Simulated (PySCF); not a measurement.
# How the electrostatic solvation energy scales with the dielectric constant

System: H3ClF2Si2 (SMILES F[Si](F)([SiH3])Cl), singlet, geometry from GFN2-xTB. Level: PBE0/6-31G in PySCF. Sums are taken with unrounded values, so a last digit can differ.

IEF-PCM at a fixed geometry gives E(solvent) - E(gas) = -5.21 kcal/mol in acetonitrile (ε = 35.688). Other solvents: methanol (ε = 32.613), 2-propanol (ε = 19.264), n-hexane (ε = 1.8819).

Task: Estimate the other solvents by scaling with f(ε) = (ε - 1)/(2ε + 1) (Onsager, for a dipole).

Result: f = 0.4793 for acetonitrile; each estimate is -5.21 × f(ε)/0.4793.
| solvent | f(ε) | estimate (kcal/mol) | IEF-PCM run (kcal/mol) |
|---|---|---|---|
| methanol | 0.4774 | -5.19 | -5.19 |
| 2-propanol | 0.4621 | -5.02 | -5.01 |
| n-hexane | 0.1851 | -2.01 | -1.97 |
The scaling leaves out higher multipoles, the cavity's shape and the solute's polarisation. Cavity and dispersion terms are in neither column.
